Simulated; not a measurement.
One change: `CC/C=C/S` becomes `S/C=[CH]\[GeH3]`.

PBE0-D4/def2-TZVP geometries, multiplicity 1. Each molecule was computed in one conformer, which needn't be the lowest.

Scalar relativity is left out up to krypton.

```
                                        property  `CC/C=C/S`
  size of the dipole moment (PBE/def2-TZVPP) / D        1.21
              LUMO energy (PBE0/def2-TZVPP) / eV        0.23
size of the dipole moment (B3LYP/def2-TZVPP) / D        1.24
              HOMO energy (PBE0/def2-TZVPP) / eV       -6.22
             HOMO energy (B3LYP/def2-TZVPP) / eV       -6.01
         HOMO–LUMO gap (ωB97M-V/def2-TZVPP) / eV       10.59
```

Q: Give the same properties after the change, and the shifts. (Best estimate.)

A: The calculation gave: 
```tsv
property	`S/C=[CH]\[GeH3]`	shift
size of the dipole moment (PBE/def2-TZVPP) / D	1.64	0.43
LUMO energy (PBE0/def2-TZVPP) / eV	-0.44	-0.67
size of the dipole moment (B3LYP/def2-TZVPP) / D	1.64	0.40
HOMO energy (PBE0/def2-TZVPP) / eV	-6.66	-0.44
HOMO energy (B3LYP/def2-TZVPP) / eV	-6.44	-0.43
HOMO–LUMO gap (ωB97M-V/def2-TZVPP) / eV	10.35	-0.24
```

With PBE0 the HOMO falls by 0.44 eV and the LUMO falls by 0.67 eV, so the gap narrows by about 0.23 eV. PBE moves the HOMO by -0.44 eV and ωB97M-V by -0.43 eV. Dipoles are sizes alone; their direction can turn.

Positive LUMOs are unbound, so they and the gaps depend on the basis.

B3LYP here is the variant with VWN-RPA as its local correlation; programs differ in this.

Wall times of runs on species here (10 to 13 atoms): PBE0-D4/def2-TZVPP single point (2 runs), 2.2 to 2.5 s each; B97M-V/def2-TZVPP single point (2 runs), 5 to 6 s each; PBE0-D4/def2-TZVP relaxation (2 runs), 20 to 29 s each; PBE0-D4/def2-TZVP vibrational analysis (2 runs), 1.8 to 2.2 min each. They ran on 4 threads of Intel Xeon Platinum 8559C or Intel Xeon at 2.8 GHz. The hosts were shared, so the times are rough. The program was a development build.
